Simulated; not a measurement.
A set of 12 reactions (ligand exchange), with CCSD(T)/CBS values in kJ/mol:

```
                                                                            reaction      ΔE
   `O[SiH2][SiH3]` + `N=[C]1[CH2][GeH2]1` → `[SiH3]/N=[C]1/[CH2][GeH2]1` + `O[SiH3]`   -58.3
                           `C[O][In]([OH])[SH]` + HBr → `[OH][In]([SH])[Br]` + CH₃OH  -114.7
                                                 `COB(O)F` + HBr → `OB(F)Br` + CH₃OH    57.0
              `C#CC[SiH3]` + `[OH][In]([F])[SH]` → `[F][In]([SH])[O][SiH3]` + `C#CC`  -105.1
`[SiH3][O][In]([Cl])[Cl]` + `CN[SiH2]F` → `CN([SiH3])[SiH2]F` + `[OH][In]([Cl])[Cl]`    49.1
                                `C/C=[C](\N)[AlH2]` + HCl → `[AlH2][Cl]` + `C/C=C/N`  -157.4
      `B[SiH2]CS[SiH3]` + `[OH][In]([F])[F]` → `[F][In]([F])[O][SiH3]` + `B[SiH2]CS`   -42.5
                                 `N[Si](F)([SiH3])Cl` + H–F → `N[Si](F)(F)Cl` + SiH₄  -158.1
         `OC(F)(F)N[SiH3]` + `O[SiH](F)[SeH]` → `F[SiH]([SeH])O[SiH3]` + `NC(O)(F)F`   -54.1
                 `[SiH3]N[SiH2][SeH]` + `NC(O)=S` → `OC(=S)N[SiH3]` + `N[SiH2][SeH]`    -1.5
       `CC1=CC(C)=[O+][Sn-]([OH])[O]1` + HCl → `CC1=CC(C)=[O+][Sn-]([Cl])[O]1` + H₂O   -83.6
                             `C=[CH][AlH][OH]` + `C[SeH]` → `C[Se][AlH][OH]` + `C=C`  -112.8
```

Program: an electronic-structure code. Geometries: PBE0-D4/def2-TZVP. ΔE: electronic, gas phase. CCSD(T)/CBS adds triple-zeta CCSD(T) − MP2 to the extrapolated MP2 energy (def2 sets, frozen cores). This one scheme is used for every species. Double bonds are as drawn, so ΔE can hold a change between cis and trans. DFT in def2-TZVPP. B3LYP here is the variant with VWN-RPA as its local correlation; programs differ in this. Elements past krypton have def2 core potentials. For Br, Ge, In, Se, Sn outer-core shells are correlated without core-valence functions, which leaves a few kJ/mol of doubt a bond. Scalar relativity is left out up to krypton. One conformer a species, not always the lowest.

Q: Give the mean, mean absolute and largest difference (level minus CCSD(T)/CBS, kJ/mol) for: PBE-D4, r2SCAN-D4, B3LYP-D4, ωB97M-V, B2PLYP, PBE, r2SCAN, PBE0, HF/def2-TZVPP, SCS-MP2/def2-TZVPP, CCSD/def2-TZVPP, MP2/def2-QZVPP, SCS-MP2/def2-QZVPP, MP2/CBS(def2). (Estimate.)

A: the program gave:
```tsv
level	mean	mean absolute	largest
PBE-D4	7.3	10.5	22.6
r2SCAN-D4	1.0	2.8	6.8
B3LYP-D4	1.3	2.2	5.1
ωB97M-V	0.5	2.9	-8.1
B2PLYP	-0.7	3.6	-10.6
PBE	6.5	9.3	18.1
r2SCAN	0.7	3.0	-5.7
PBE0	2.8	6.0	15.0
HF/def2-TZVPP	-10.2	17.6	-35.3
SCS-MP2/def2-TZVPP	-2.1	4.6	-13.0
CCSD/def2-TZVPP	-0.3	4.0	-9.2
MP2/def2-QZVPP	-2.2	2.5	-13.3
SCS-MP2/def2-QZVPP	-2.7	4.1	-11.7
MP2/CBS(def2)	-2.5	3.2	-13.2
```

The largest T1 diagnostic in the set is 0.018, for `[OH][In]([F])[F]` (customary mark 0.02).

CCSD(T)/CBS is a level of theory with its own doubt, and the functionals carry their triple-zeta basis error, so these figures describe this set and don't rank the functionals.

Wall-clock times of runs on species here (2 to 17 atoms): PBE-D4/def2-TZVPP single point (45 runs), 0.2 to 15 s each on 2 to 5 threads, plus one NVIDIA H100 GPU for 2 of the runs; B3LYP-D4/def2-TZVPP single point (45 runs), 0.25 to 16 s each on 2 to 5 threads, plus one NVIDIA H100 GPU for 2 of the runs; CCSD(T)/def2-QZVPP single point (11 runs), 0.75 to 87 s each on 2 to 4 threads, plus one NVIDIA H100 GPU for 4 of the runs; wB97M-V/def2-TZVPP single point (45 runs), 0.55 to 74 s each on 2 to 5 threads, plus one NVIDIA H100 GPU for 2 of the runs; PBE0-D4/def2-TZVP relaxation (45 runs), 0.65 s to 2.9 min each on 2 to 5 threads, plus one NVIDIA H100 GPU for 4 of the runs; PBE0-D4/def2-TZVP vibrational analysis (33 runs), 0.8 s to 6.6 min each on 2 to 4 threads. They ran on various AMD EPYC, Arm Neoverse and Intel Xeon processors (where recorded). Some hosts and some GPUs were shared, and the program was a development build.
